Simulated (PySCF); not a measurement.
Relativistic effects on the NMR shieldings of `[CH]#[W]([F])([F])[F]`, CHF3W

Geometry:
| atom | x (Å) | y (Å) | z (Å) |
| --- | --- | --- | --- |
| W1 | 0.022 | -0.015 | -0.549 |
| C2 | -0.016 | -0.021 | 1.182 |
| H3 | -0.041 | -0.021 | 2.274 |
| F4 | 1.844 | 0.008 | -0.952 |
| F5 | -0.890 | 1.548 | -1.005 |
| F6 | -0.856 | -1.595 | -1.018 |

[PySCF 2.14 with density-fitted X2C routines: GIAO shieldings; PBE0/pcJ-1 (dyall-v2z on W), isolated molecule, Gaussian nuclear model, PBE0-D3(BJ)/def2-SVP geometry]

Equivalent atoms are averaged.

Isotropic shieldings, without relativity:
```csv
atoms,σ (ppm)
W1,315
F4/F5/F6,84.9
C2,-152.9
H3,24.87
```

Task: Give the shieldings of the two-component calculation and the changes.

Result: 
```json
{"atoms": "W1", "place against the nearest atom past Zn": "itself", "scalar change": "+658", "spin change": "+3370", "σ, full (ppm)": "4342"}
{"atoms": "F4/F5/F6", "place against the nearest atom past Zn": "bonded", "scalar change": "+37.7", "spin change": "+20.0", "σ, full (ppm)": "142.5"}
{"atoms": "C2", "place against the nearest atom past Zn": "bonded", "scalar change": "+47.7", "spin change": "-41.3", "σ, full (ppm)": "-146.6"}
{"atoms": "H3", "place against the nearest atom past Zn": "2 bonds away", "scalar change": "+1.27", "spin change": "+0.21", "σ, full (ppm)": "26.35"}
```

Scalar change: spin-free X2C less non-relativistic. Spin change: spin–orbit X2C less spin-free X2C; at a heavy nucleus it also holds the spin-dependent field terms, which shield all compounds of the element alike (a few ppm at F already). Among H and C the largest spin change is at C2 (bonded): deshielded by 41.3 ppm, so its chemical shift rises against a spin-free estimate.

Task: How much does spin–orbit coupling lower the total energy, and what happens to the HOMO–LUMO gap?

Result: With screened-nuclear spin–orbit coupling the energy falls by 325.4 eV, nearly all of it in the cores of the heavy atoms; the gap goes from 5.91 to 5.67 eV.

Cost: 3 timed runs behind this (PBE0/pcJ-1 W:dyall-v2z NMR shielding; inputs of 6 atoms) took 99 s to 7.2 min of wall time each, on one thread of Intel Xeon Platinum 8259CL. The hosts were shared with other jobs, which can slow a run.
